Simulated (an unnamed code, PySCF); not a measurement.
The same groups moved round the core (isobutane hydroxy). All species are isolated molecules in the gas phase. One relaxed conformer stands for each flexible species; it need not be the lowest. Strings in code marks are SMILES.

Quantity: electronic energy of isomers of C4H10O relative to `CC(C)(C)O` (C–C–O–H torsion 180°), in kcal/mol.

Level 1: PBE-D3(BJ)/def2-TZVP // B3LYP-D3(BJ)/def2-TZVP (PySCF)
Level 2: frozen-core MP2/cc-pVTZ // B3LYP-D3(BJ)/def2-TZVP (unnamed code)
Level 3: B3LYP/6-31G* // B3LYP-D3(BJ)/def2-TZVP (PySCF)
Level 4: HF/6-31G* // B3LYP-D3(BJ)/def2-TZVP (PySCF)

| species | level 2 | level 3 | level 4 |
|---|---|---|---|
| `CC(C)CO` (C–C–C–O torsion 62°, C–C–O–H torsion -69°) | 6.23 | 5.08 | 5.05 |

Task: What does level 1 give for each?

Result: 
- `CC(C)CO` (C–C–C–O torsion 62°, C–C–O–H torsion -69°): 5.17
